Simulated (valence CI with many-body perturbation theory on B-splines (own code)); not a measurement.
Values are calculated unless marked as measured or tabulated.
Db100+: magnetic and hyperfine properties of the levels

Method: relativistic CI+MBPT: three valence electrons over a frozen Dirac-Fock core [He], radial functions for each j: 11 s, 11 p, 10 d, 8 f, 5 g, 2 h, with the one-electron correlation potential Σ1, the two-electron term Σ2, the three-electron term Σ3, Breit, model QED; selected CI, second order for the rest, scaled by the run's own slope (own B-spline code, finite nucleus).

No measured spectrum was set against this ion. As an estimate, large intervals hold to a few tenths of a per cent, small ones and those within an open d or f shell to about a per cent.

A/g_I is the dipole constant over the nuclear g factor μ/I (μ in nuclear magnetons, uniformly magnetised nucleus), B/Q the quadrupole constant per barn. Both hold the static response of the core; the bare values leave it out. Large factors of s and p1/2 electrons are usually good to 5 to 10 %; those of open d and f shells near neutrality can be off by tens of per cent, and small factors of p3/2, d and f electrons come from cancelling terms and can be off by a factor of two or in sign, in half-filled shells by more. B is blank for J = 1/2, where it vanishes, and for nearly pure S terms. Energies count from the lowest level.

Levels are named by their leading jj configuration (3d3/2^4 stands for four electrons in 3d with j = 3/2), which in mixed levels can hold well under half, so a name can repeat and another be missing. Letters in brackets count levels of one name in rising energy.

```tsv
Level	E (eV)	g	A/g_I (MHz)	A/g_I bare	B/Q (MHz/b)	B/Q bare
(2s^2 2p1/2) J=1/2	0	0.547	6.24e+07	6.22e+07		
(2s 2p1/2^2) J=1/2	503	1.907	1.62e+08	1.61e+08		
(2s^2 2p3/2) J=3/2	8024	1.257	2740000	2790000	5920000	5920000
(2s 2p1/2 2p3/2) J=3/2 [a]	8368	1.569	3.44e+07	3.41e+07	4590000	4600000
(2s 2p1/2 2p3/2) J=5/2	8407	1.244	4.68e+07	4.65e+07	5570000	5580000
(2s 2p1/2 2p3/2) J=3/2 [b]	8542	0.935	315000	543000	2730000	2730000
(2s 2p1/2 2p3/2) J=1/2	8546	1.275	-7.07e+07	-7.00e+07		
(2p1/2^2 2p3/2) J=3/2	9050	1.261	2580000	2710000	5800000	5810000
(2s 2p3/2^2) J=5/2	16417	1.379	3.50e+07	3.47e+07	322000	322000
(2s 2p3/2^2) J=1/2	16602	1.876	1.64e+08	1.62e+08		
(2s 2p3/2^2) J=3/2	16604	1.131	-2.96e+07	-2.91e+07	-265000	-266000
(2p1/2 2p3/2^2) J=3/2	16983	1.399	-9430000	-9240000	131000	131000
(2p1/2 2p3/2^2) J=5/2	16998	1.115	1.46e+07	1.47e+07	-9330	-9350
(2p1/2 2p3/2^2) J=1/2	17103	0.547	6.28e+07	6.26e+07		
(2p3/2^3) J=3/2	25098	1.254	2630000	2750000	-5970000	-5980000
(2s^2 3s) J=1/2	25683	1.953	4.82e+07	4.79e+07		
(2s^2 3p1/2) J=1/2	25836	0.625	1.94e+07	1.94e+07		
(2s 2p1/2 3s) J=1/2 [a]	26008	2.341	9.86e+07	9.76e+07		
(2s 2p1/2 3s) J=3/2	26041	1.466	9.15e+07	9.08e+07	-210000	-211000
(2s 2p1/2 3s) J=1/2 [b]	26107	0.581	8.40e+07	8.36e+07		
(2s 2p1/2 3p1/2) J=1/2 [a]	26133	0.204	-3410000	-3050000		
(2s 2p1/2 3p1/2) J=3/2	26163	1.020	8.21e+07	8.15e+07	-200000	-200000
(2s 2p1/2 3p1/2) J=1/2 [b]	26266	1.837	1.67e+08	1.65e+08		
(2p1/2^2 3s) J=1/2	26590	1.956	4.75e+07	4.71e+07		
(2p1/2^2 3p1/2) J=1/2	26701	0.616	1.97e+07	1.97e+07		
(2s^2 3p3/2) J=3/2	28208	1.300	865000	888000	1970000	1970000
(2s^2 3d3/2) J=3/2	28292	0.766	547000	548000	388000	389000
(2s 2p1/2 3p3/2) J=3/2 [a]	28531	1.377	7030000	6980000	1940000	1940000
(2s 2p1/2 3p3/2) J=5/2	28566	1.268	4.58e+07	4.55e+07	1750000	1750000
(2s 2p1/2 3p3/2) J=3/2 [b]	28578	1.200	2.47e+07	2.46e+07	566000	567000
(2s 2p1/2 3p3/2) J=1/2	28582	1.351	-7.42e+07	-7.35e+07		
(2s 2p1/2 3d3/2) J=3/2 [a]	28601	0.584	-1.13e+07	-1.11e+07	369000	370000
(2s 2p1/2 3d3/2) J=5/2	28637	0.951	4.57e+07	4.53e+07	190000	191000
(2s 2p1/2 3d3/2) J=3/2 [b]	28657	1.073	4.23e+07	4.19e+07	238000	239000
(2s 2p1/2 3d3/2) J=1/2	28664	0.460	-7.48e+07	-7.42e+07		
(2s^2 3d5/2) J=5/2	28818	1.169	277000	276000	386000	388000
(2p1/2^2 3p3/2) J=3/2	29091	1.292	-894000	-849000	1880000	1880000
(2s 2p1/2 3d5/2) J=5/2 [a]	29132	1.279	9220000	9100000	375000	377000
(2p1/2^2 3d3/2) J=3/2	29159	0.765	481000	479000	368000	369000
(2s 2p1/2 3d5/2) J=7/2	29167	1.184	3.26e+07	3.23e+07	165000	166000
```

The run behind this took 70 s on one thread of AMD EPYC 7R43 (Zen 3). The host was shared, so the time is rough.
